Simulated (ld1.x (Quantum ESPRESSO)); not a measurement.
## An odd input for ld1.x (Quantum ESPRESSO) 7.5 (Au)

Command:

```bash
ld1.x < Au.in > Au.out
```

Input:

```
&input
   title='Au', zed=79., rel=1, dft='PBESOL', iswitch=3,
   config='[Xe] 4f14 5d10 6s0 6p0',
   nld=3, rlderiv=2.05, eminld=-11.0, emaxld=5.0, deld=0.04
 /
 &inputp
   pseudotype=3, lpaw=.true., tm=.true., lloc=-1, rcloc=1.55,
   nlcc=.true.,
   which_augfun='BG', rmatch_augfun=0.85,
   file_pseudopw='Au.UPF', file_wfcaegen='ae.wfc', file_wfcncgen='nc.wfc', file_beta='beta', file_chi='chi', file_wfcusgen='us.wfc'
 /
6
5S  1  0   2.00   0.00  1.30  1.20  0.0
6S  2  0   0.00   0.00  1.20  1.30  0.0
5P  2  1   6.00   0.00  1.45  1.85  0.0
6P  3  1   0.00   0.00  1.45  1.85  0.0
5D  3  2  10.00   0.00  1.80  1.90  0.0
5D  3  2   0.00   3.65  1.80  1.90  0.0
 &test
   configts(1)='5s2 5p6 5d10 6s0 6p0'
 /
```

Output:

```
Program LD1 v.7.5

 %%%%%%%%%%%%%%%%%%%%%%%%%%%%%%%%%%%%%%%%%%%%%%%%%%%%%%%%%%%%%%%%%%%%%%%%%%%%%%
     Error in routine read_psconfig (1):
     rcut or rcutus is wrong
 %%%%%%%%%%%%%%%%%%%%%%%%%%%%%%%%%%%%%%%%%%%%%%%%%%%%%%%%%%%%%%%%%%%%%%%%%%%%%%

     stopping ...
```

Q: This input was made by a single change from one that runs to its end. What was changed?

A: The change: rcut and rcutus of 5S swapped. The program refuses the input: "read_psconfig: rcut or rcutus is wrong".
